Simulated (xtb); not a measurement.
H2ClSi, charge +1, singlet, at a GFN2-xTB geometry (a state made from the parent by changing its charge); GFN1-xTB (xtb).

Input for xtb:
```
$ xtb mol.xyz --gfn 1 --chrg 1 --etemp 5000 --json

# file mol.xyz
4

Si    -0.94269567     0.01012546    -0.02707879
Cl     0.98099277    -0.01053681     0.02817887
H     -1.72598901     1.23865864    -0.06654742
H     -1.75314884    -1.20128934    -0.03339030
```

Problem. Write the output that xtb gives for this input, abridged.

Solution. 
```
   ID    Z sym.   atoms
    1   14 Si     1
    2   17 Cl     2
    3    1 H      3, 4

           -------------------------------------------------
          |                Calculation Setup                |
           -------------------------------------------------

           -------------------------------------------------
          |                 G F N 1 - x T B                 |
           -------------------------------------------------

          ...................................................
          :                      SETUP                      :
          :.................................................:
          :  # basis functions                  24          :
          :  # atomic orbitals                  22          :
          :  # shells                           10          :
          :  # electrons                        12          :
          :  # halogen bonds                     0          :
          :  max. iterations                   250          :
          :  Hamiltonian                  GFN1-xTB          :
          :  restarted?                      false          :
          :  GBSA solvation                  false          :
          :  PC potential                    false          :
          :  electronic temp.         5000.0000000     K    :
          :  accuracy                    1.0000000          :
          :  -> integral cutoff          0.2500000E+02      :
          :  -> integral neglect         0.1000000E-07      :
          :  -> SCF convergence          0.1000000E-05 Eh   :
          :  -> wf. convergence          0.2000000E-04 e    :
          :  Broyden damping             0.4000000          :
          :  net charge                          1          :
          :  unpaired electrons                  0          :
          ...................................................

 iter      E             dE          RMSdq      gap      omega  full diag
   1     -6.7731643 -0.677316E+01  0.637E+00    5.30       0.0  T
   2     -6.7972317 -0.240673E-01  0.312E+00    5.77       1.0  T
   3     -6.7957182  0.151344E-02  0.125E+00    5.13       1.0  T
   4     -6.8022632 -0.654502E-02  0.369E-01    5.24       1.0  T
   5     -6.8023865 -0.123283E-03  0.749E-02    5.26       1.0  T
   6     -6.8023858  0.704756E-06  0.178E-02    5.26       2.8  T
   7     -6.8023876 -0.178026E-05  0.830E-04    5.26      60.3  T
   8     -6.8023876 -0.254059E-08  0.160E-04    5.26     311.5  T
   9     -6.8023876 -0.219083E-09  0.462E-06    5.26   10819.1  T

   *** convergence criteria satisfied after 9 iterations ***

         :::::::::::::::::::::::::::::::::::::::::::::::::::::
         ::                     SUMMARY                     ::
         :::::::::::::::::::::::::::::::::::::::::::::::::::::
         :: total energy              -6.758578129832 Eh    ::
         :: gradient norm              0.016163164790 Eh/a0 ::
         :: HOMO-LUMO gap              5.264245594768 eV    ::
         ::.................................................::
         :: SCC energy                -6.802387599042 Eh    ::
         :: -> electrostatic           0.106454822975 Eh    ::
         :: repulsion energy           0.044742275150 Eh    ::
         :: dispersion energy         -0.000932805940 Eh    ::
         :: halogen bond corr.         0.000000000000 Eh    ::
         :: add. restraining           0.000000000000 Eh    ::
         :: total charge               1.000000000000 e     ::
         :::::::::::::::::::::::::::::::::::::::::::::::::::::

           -------------------------------------------------
          |                Property Printout                |
           -------------------------------------------------

    * Orbital Energies and Occupations

         #    Occupation            Energy/Eh            Energy/eV
      -------------------------------------------------------------
         1        2.0000           -1.1787505             -32.0754
         2        2.0000           -0.8592060             -23.3802
         3        1.9993           -0.7166247             -19.5003
         4        1.9992           -0.7149575             -19.4550
         5        1.9991           -0.7126692             -19.3927
         6        1.9958           -0.6884822             -18.7346 (HOMO)
         7        0.0047           -0.4950247             -13.4703 (LUMO)
         8        0.0018           -0.4799475             -13.0600
         9        0.0000           -0.4102970             -11.1648
        10        0.0000           -0.3784152             -10.2972
        11        0.0000           -0.3590383              -9.7699
        12                         -0.3224574              -8.7745
        13                         -0.3051447              -8.3034
        14                         -0.2991665              -8.1407
        15                         -0.2951823              -8.0323
        16                         -0.2723227              -7.4103
        17                         -0.2391548              -6.5077
       ...                                ...                  ...
        22                          1.3005196              35.3889
      -------------------------------------------------------------
                  HL-Gap            0.1934575 Eh            5.2642 eV
             Fermi-level           -0.5907737 Eh          -16.0758 eV

  Mulliken/CM5 charges         n(s)   n(p)   n(d)
     1Si    0.60059  0.37140   1.393  1.300  0.706
     2Cl    0.28251  0.33983   1.866  4.860 -0.008
     3H     0.05845  0.14438   0.942  0.000  0.000
     4H     0.05845  0.14438   0.942  0.000  0.000

Wiberg/Mayer (AO) data.
largest (>0.10) Wiberg bond orders for each atom

 ---------------------------------------------------------------------------
     #   Z sym  total        # sym  WBO       # sym  WBO       # sym  WBO
 ---------------------------------------------------------------------------
     1  14 Si   3.677 --     2 Cl   1.912     4 H    0.882     3 H    0.882
     2  17 Cl   2.009 --     1 Si   1.912
     3   1 H    0.988 --     1 Si   0.882
     4   1 H    0.988 --     1 Si   0.882
 ---------------------------------------------------------------------------

Topologies differ in total number of bonds
Writing topology from bond orders to xtbtopo.mol

 dipole moment from electron density (au)
     X       Y       Z
  -1.4337   0.0154  -0.0412  total (Debye):    3.646

           -------------------------------------------------
          | TOTAL ENERGY               -6.758578129832 Eh   |
          | GRADIENT NORM               0.016163164790 Eh/α |
          | HOMO-LUMO GAP               5.264245594768 eV   |
           -------------------------------------------------

normal termination of xtb
```
